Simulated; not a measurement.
The numbers below are computed, except where a source is named.
Exchange energies: the exact (Fock) value of the Kohn-Sham orbitals and density-functional approximations, as 100 (|E| - |E exact|)/|E exact|, negative where the magnitude is too small. Species: Lr3+ [Rn] 5f14; Hg79+ 1s1; Yb [Xe] 4f14 6s2; Au+ [Xe] 4f14 5d10; H 1s1. Level of theory: non-relativistic Kohn-Sham, exchange-only LDA, spin-polarised, spherical densities, point nucleus (a radial shooting solver on a logarithmic mesh with Libxc functionals). Every spin shell is full or empty, so the densities are truly spherical. Functionals are evaluated on that one density, not self-consistently.

functional           Lr3+     Hg79+        Yb       Au+          H
exact (hartree)  -519.140  -24.9825  -275.620  -337.768  -0.294561
LDA                 -3.36    -14.23     -3.78     -3.79     -14.03
PBEsol              -1.59     -6.33     -1.62     -1.77      -5.99
RPBE                -0.21     -0.42     +0.07     -0.19      +0.06
PW91                +0.06     -1.80     +0.34     +0.08      -1.34
PW86                -0.45     -0.36     -0.04     -0.35      +0.16
WC                  -0.53     -4.04     -0.38     -0.59      -3.66
AM05                -3.20    -11.02     -3.56     -3.59     -10.80
B86b                +0.01     -1.15     +0.30     +0.04      -0.69
EV93                -0.54     +3.69     -0.18     -0.48      +4.28
TPSS                -0.46     0.00     -0.12     -0.39      +0.22
revTPSS             -0.86     0.00     -0.64     -0.87      +0.19
Tao-Mo              -0.80     0.00     -0.56     -0.80      +0.31
TASK                -1.61     0.00     -1.78     -1.81      +0.23
MVS                 +0.05     0.00     +0.25     +0.10      +0.25

Cost: 5 timed runs behind this took 0.03 to 0.31 s of wall time each (median 0.26 s), on one thread (processor not recorded).
